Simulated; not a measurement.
Isomers of C3H5B, relaxed with PBE0-D4/def2-TZVP; electronic energies, one conformer each and not always the lowest. Functionals use def2-TZVPP; CBS adds triple-zeta CCSD(T) − MP2 to the MP2 limit of def2-TZVPP and def2-QZVPP.

(1) Order them by energy at frozen-core CCSD(T)/CBS, lowest first. (An estimate is asked.)
A. `BC#CC`
B. `B1C=CC1`
C. `CB1C=C1`
D. `BCC#C`
E. `BC1=CC1`
F. `CC1=CB1`

(2) How do B2PLYP, B3LYP-D4, B3LYP, HF/CBS(def2) place them (kcal/mol, against `CB1C=C1`)? (Best estimate.)

Results:

(1) C (0.0 kcal/mol), F (5.9 kcal/mol), B (7.3 kcal/mol), A (13.4 kcal/mol), D (27.4 kcal/mol), E (36.2 kcal/mol).

(2) Computed: 
```
   isomer  B2PLYP  B3LYP-D4  B3LYP  HF/CBS(def2)
`CC1=CB1`     5.6       5.4    5.5           5.1
`BC1=CC1`    37.7      38.2   38.8          46.6
  `BCC#C`    27.4      28.2   28.2          25.8
  `BC#CC`    11.5      11.8   11.4          11.1
`B1C=CC1`     9.1       9.7   10.1          13.2
```

B3LYP here is the variant with VWN-RPA as its local correlation; programs differ in this.

Wall-clock times of runs on species here (9 atoms): PBE0-D4/def2-TZVPP single point (6 runs), 0.9 to 2.7 s each; PBE0-D4/def2-TZVP vibrational analysis (6 runs), 38 s to 1.8 min each. They ran on 2 threads of various AMD EPYC, Arm Neoverse and Intel Xeon processors. The hosts were shared with other jobs. The program was a development build.
